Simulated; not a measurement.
Reaction (formal exchange of groups at the Si–C bond): `N/C=C/[SiH2]Cl` + `O[SiH2]OCS` → `O[SiH2]O[SiH2]Cl` + `N/C=C/CS`

Isolated molecules relaxed with PBE0-D4/def2-TZVP; ΔE leaves out vibrations. CCSD(T)/CBS is the MP2 limit (def2-TZVPP, def2-QZVPP) plus CCSD(T) − MP2 in def2-TZVPP, frozen cores. Double bonds are as drawn, so ΔE can hold a change between cis and trans. Functionals use def2-TZVPP. B3LYP here is the variant with VWN-RPA as its local correlation; programs differ in this. One conformer a species, not always the lowest.

(1) Is it downhill or uphill in electronic energy at CCSD(T)/CBS, and by how much? (An estimate is asked.)

(2) What do these levels give: B3LYP-D4, ωB97M-V, PBE, r2SCAN, B3LYP, HF/def2-TZVPP, MP2/def2-TZVPP, CCSD/def2-TZVPP, CCSD(T)/def2-TZVPP, MP2/def2-QZVPP, SCS-MP2/def2-QZVPP, CCSD/CBS(def2)? (Best estimate.)

Largest T1 diagnostic among the species: 0.012.

## Answers

(1) The program gave: Downhill: ΔE = -144.6 kJ/mol.

(2) The program gave: B3LYP-D4 -135.6, ωB97M-V -135.4, PBE -120.3, r2SCAN -132.0, B3LYP -136.3, HF/def2-TZVPP -155.3, MP2/def2-TZVPP -146.9, CCSD/def2-TZVPP -146.2, CCSD(T)/def2-TZVPP -142.3, MP2/def2-QZVPP -149.1, SCS-MP2/def2-QZVPP -150.5, CCSD/CBS(def2) -148.4 kJ/mol.

From PBE to PBE0 (25 % exact exchange), in def2-TZVPP and without D4, ΔE moves by −8.7 kJ/mol. In def2-TZVPP, CCSD(T) changes the Hartree–Fock value by +13.0 kJ/mol (the triples alone add +3.9 kJ/mol) and MP2 changes it by +8.3 kJ/mol.

Wall-clock times of runs on species here (10 to 12 atoms): PBE0-D4/def2-TZVPP single point (4 runs), 2.6 to 3.5 s each; B97M-V/def2-TZVPP single point, 9 s; PBE0-D4/def2-TZVP relaxation (4 runs), 23 to 63 s each; CCSD(T)/def2-TZVPP single point (4 runs), 2.1 to 3.1 min each. They ran on 4 threads of Arm Neoverse V2 (where recorded). Some hosts were shared, so the times are rough. The program was a development build.
